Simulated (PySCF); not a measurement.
# Dipole moment and polarisability of `C/C=C(\C)C[SiH3]`

C5H12Si.
Structure used (PBE0-D3(BJ)/def2-SVP), in Å, numbered top down from 1:
```
atom  x, y, z in Å
C1    -2.6006   -0.5480   -0.1706
C2    -1.1830   -0.5404   -0.6547
C3    -0.2334    0.3015   -0.2136
C4    -0.5369    1.3427    0.8316
C5     1.1791    0.2348   -0.7210
Si6    2.3292   -0.6679    0.4847
H7    -3.0795    0.4399   -0.2808
H8    -2.6689   -0.8095    0.9004
H9    -3.2131   -1.2739   -0.7230
H10   -0.9065   -1.2736   -1.4210
H11   -1.1774    2.1405    0.4178
H12    0.3765    1.8202    1.2144
H13   -1.0779    0.9172    1.6916
H14    1.5864    1.2470   -0.8908
H15    1.2306   -0.2988   -1.6842
H16    3.7374   -0.6604   -0.0238
H17    2.3132   -0.0092    1.8279
H18    1.8817   -2.0847    0.6457
```

Level: CAM-B3LYP/def2-SVPD (PySCF), static field, nuclei fixed, core orbitals frozen in the response. The polarisability tensor in these axes (au):

```
x   111.06   3.34   4.32
y     3.34  83.66   5.07
z     4.32   5.07  79.61
```

Question: Diagonalise the tensor; give its mean and Δα, where Δα² is half the sum of the squared differences of the eigenvalues.

Answer: Principal values 76.09, 86.03 and 112.21 au; mean 91.44 au = 13.55 Å³ = 15.08 × 10⁻⁴⁰ C²·m²/J; Δα = 32.32 au (35 % of the mean).

Question: What is the dipole moment, and where does it point?

Answer: (-0.43, 0.53, -0.25) D, 0.73 D in size, pointing from the negative to the positive side. Measured along this direction, the outermost atoms are H18 at the negative end and H7 at the positive end.

Question: Give the eigenvalues of the traceless quadrupole moment Θ = ½Σq(3rr − r²1), origin at the centre of nuclear charge.

Answer: -3.39, 1.29, 2.10 D·Å. The values depend on the origin, since the dipole doesn't vanish. The electronic extent ⟨r²⟩ about the same centre is 1036 bohr², a root-mean-square distance of 2.28 Å for the 56 electrons.

Question: Find the Langevin capture rate constant for H3+ (3.023 u) meeting this molecule (100.071 u), k = 2.342 × 10⁻⁹ cm³/s × √(α in Å³ / reduced mass in u).

Answer: The reduced mass is 2.93 u, so k = 5.03 × 10⁻⁹ cm³/s. The formula leaves out the permanent dipole, which adds to the capture rate.

Question: Sum over states: ᾱ = Σ f/ω², ω in Eh. What share falls to these 10 lowest TDDFT singlets (eV, f)? 6.09, 0.0375; 6.39, 0.3424; 6.81, 0.0111; 7.06, 0.0212; 7.16, 0.0417; 7.52, 0.0391; 7.55, 0.0027; 7.96, 0.0220; 8.13, 0.0314; 8.20, 0.0244.

Answer: They add up to 9.48 au, 10.4 % of the 91.44 au; the largest single term is 6.21 au, from the state at 6.39 eV. Terms in order: 0.75, 6.21, 0.18, 0.31, 0.60, 0.51, 0.04, 0.26, 0.35, 0.27 au. Higher excitations give the rest. The strengths listed sum to 0.573.

Geometry: PBE0-D3(BJ)/def2-SVP, one conformer, isolated molecule.

Timing: the TDDFT CAM-B3LYP/def2-SVPD run behind this (18 atoms in its input) took 3.4 min on one thread of Intel Xeon at 2.5 GHz, with a peak memory of 1 GiB. The host was shared, so the time is rough.
